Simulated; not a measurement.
Values are calculated unless marked as measured or tabulated.
I14+, 39 electrons, occupied as [Ar] 3d10 4s2 4p5.75 4d3 4f0.25 (fractional occupations, a model configuration). Level of theory: scalar-relativistic Kohn-Sham, PBEsol, spin-polarised, spherical densities, finite nucleus; open shells are filled with parallel spins first (spin-orbit coupling, left out, can overturn this in heavy ions); Fermi nuclear charge, rms radius 4.75 fm (a radial shooting solver on a logarithmic mesh with Libxc functionals).

X-ray form factor f0, the Fourier transform of the density (f0(0) = 39):

| sin(theta)/lambda (1/angstrom) | f0 (electrons) |
|---|---|
| 0.05 | 38.838 |
| 0.1 | 38.359 |
| 0.15 | 37.587 |
| 0.2 | 36.558 |
| 0.25 | 35.319 |
| 0.3 | 33.922 |
| 0.4 | 30.866 |
| 0.5 | 27.780 |
| 0.6 | 24.943 |
| 0.8 | 20.450 |
| 1 | 17.333 |
| 1.25 | 14.419 |
| 1.5 | 11.942 |
| 2 | 8.152 |

The run behind this needed 0.18 s on one thread (processor not recorded).
